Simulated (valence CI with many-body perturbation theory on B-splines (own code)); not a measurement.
**Rf33+: one-electron terms**

Method: valence CI with perturbative core correlation (CI+MBPT): three valence electrons over a frozen Dirac-Fock core [Xe] 4f14, radial functions for each j: 7 s, 7 p, 8 d, 6 f, 4 g, 1 h, with the one-electron correlation potential Σ1, the two-electron term Σ2, the three-electron term Σ3, Breit, model QED; selected CI, second order for the rest, scaled by the run's own slope (own B-spline code, finite nucleus).

The last digits are not significant, and no measured levels were compared; by estimate large intervals hold to a few tenths of a per cent, small ones and those within an open d or f shell to about a per cent. The list stops below the first excitations out of the core.

These are the spectroscopic orbitals of the CI (the correlating ones are not listed), shaped by the core and the other valence electrons. h is the expectation value of the core's Dirac-Fock operator, without the valence repulsion; Σ1 is computed up to l = 3 at one energy for each symmetry, that of its lowest orbital but kept below the first core excitation, so for empty shells it is not the orbital's own correlation shift; Breit and QED include the response of the core.

| Orbital | h (hartree) | Σ1 (cm⁻¹) | Breit (cm⁻¹) | QED (cm⁻¹) | ⟨r⟩ (bohr) |
| --- | --- | --- | --- | --- | --- |
| 6s1/2 | -32.905 | -16099 | 5962 | 4709 | 0.8532 |
| 7s1/2 | -21.746 | -6426 | 3170 | 2514 | 1.287 |
| 8s1/2 | -15.485 | -3395 | 1860 | 1502 | 1.808 |
| 6p1/2 | -31.218 | -15689 | 9018 | 703 | 0.8763 |
| 7p1/2 | -20.819 | -6596 | 4914 | 388 | 1.320 |
| 8p1/2 | -14.918 | -3548 | 2882 | 236 | 1.852 |
| 6p3/2 | -28.744 | -11056 | 3911 | 834 | 0.9566 |
| 7p3/2 | -19.471 | -5076 | 2213 | 475 | 1.414 |
| 8p3/2 | -14.097 | -2845 | 1603 | 293 | 1.963 |
| 5d3/2 | -42.33 | -20970 | 7183 | -840 | 0.5888 |
| 6d3/2 | -26.116 | -10266 | 3305 | -287 | 0.9967 |
| 7d3/2 | -17.982 | -5162 | 1867 | -156 | 1.480 |
| 5d5/2 | -41.358 | -19220 | 4242 | -368 | 0.6049 |
| 6d5/2 | -25.656 | -10145 | 2060 | -89.1 | 1.016 |
| 7d5/2 | -17.723 | -5134 | 1211 | -45.3 | 1.503 |
| 5f5/2 | -34.685 | -36782 | 1494 | -767 | 0.6362 |
| 6f5/2 | -22.514 | -10994 | 879 | -316 | 1.079 |
| 5f7/2 | -34.438 | -31751 | 140 | -575 | 0.6427 |
| 6f7/2 | -22.385 | -10491 | 217 | -228 | 1.087 |
| 5g7/2 | -28.182 |  | -524 | -395 | 0.6700 |
| 5g9/2 | -28.152 |  | -1060 | -349 | 0.6720 |

Among the shells of the start configuration 5d3, Σ1 is largest in size for 5d3/2, where it is 0.23 % of h.

Lowest root of each symmetry, sizes in configuration state functions:

```
   J  Parity  Roots  Reference  Variational  Second order  Change by selected CI (cm⁻¹)  Change by second order (cm⁻¹)
 1/2    even      3         63         2757          7173                         -1790                             -1
 3/2    even      6        109         4687         11519                         -2004                             -1
 5/2    even      6        128         5656         14974                         -1324                             -1
 7/2    even      4        117         5385         13817                         -1693                             -1
 9/2    even      4         95         4919         15369                         -1697                             -1
11/2    even      1         60         2481          9471                         -1711                             -2
 1/2     odd      3         73         3558          3985                         -1405                             -1
 3/2     odd      6        134         6582          7637                         -1836                             -1
 5/2     odd      8        164         8223          9819                         -2556                             -1
 7/2     odd      8        165         8362         12831                         -1051                             -1
 9/2     odd      6        141         7288         12067                         -1199                             -1
11/2     odd      4        105         5638          9643                         -1314                             -1
13/2     odd      3         66         4103          9086                         -1675                             -1
15/2     odd      1         37         1953          4717                         -1691                             -1
```

The run behind this took 47 s (wall time) on one thread of Intel Xeon at 2.3 GHz. The host was shared with other jobs.
